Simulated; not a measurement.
Reactions of C₃H₅Br, SMILES `C=CCBr`.

Computed with an electronic-structure code on PBE0-D4/def2-TZVP structures; ΔE is electronic, products minus reactants. CBS: MP2 limit from def2 TZ/QZ plus the TZ coupled-cluster correction, frozen cores. This one scheme is used for every species, atoms too. Open shells (•) are unrestricted, without spin–orbit coupling. Spin–orbit coupling would lower the free atoms: a little for C; clearly for Br. Elements past krypton have def2 core potentials. Bonds to Br, Te are less sure, by a few kJ/mol each and by 10 to 20 or more in all where they break to atoms, as the def2 sets lack core-valence functions. Scalar relativity is left out up to krypton. Each species was taken in one conformer, which may not be the lowest.

Question: Order these by ΔE at CCSD(T)/CBS, lowest first. (An estimate is asked.)
A. `C=CCBr` + `C=CCl` → `C=CC(=C)Cl` + `CBr`
B. `C=CCBr` + `[SiH3][TeH]` → `C=C[Te][SiH3]` + `CBr`
C. `C=CCBr` → `C=CBr` + `[CH2]` (triplet)
D. `C=CCBr` + H–F → `FCBr` + `C=C`
E. `C=CCBr` → Br• + 3 C• + 5 H•
F. `C=CCBr` + `OC(F)(F)F` → `C=CCOC(F)(F)F` + HBr

Answer: A (-5.4 kcal/mol), B (+1.5 kcal/mol), F (+7.3 kcal/mol), D (+17.0 kcal/mol), C (+106.6 kcal/mol), E (+828.5 kcal/mol).

Largest T1 diagnostic: 0.012, for `C=CCOC(F)(F)F`.

Wall times of runs on species here: PBE0-D4/def2-TZVP vibrational analysis (12 runs), 1.2 to 80 s each. They ran on 2 to 4 threads of various AMD EPYC, Arm Neoverse and Intel Xeon processors (where recorded). Some shared hosts; development build.
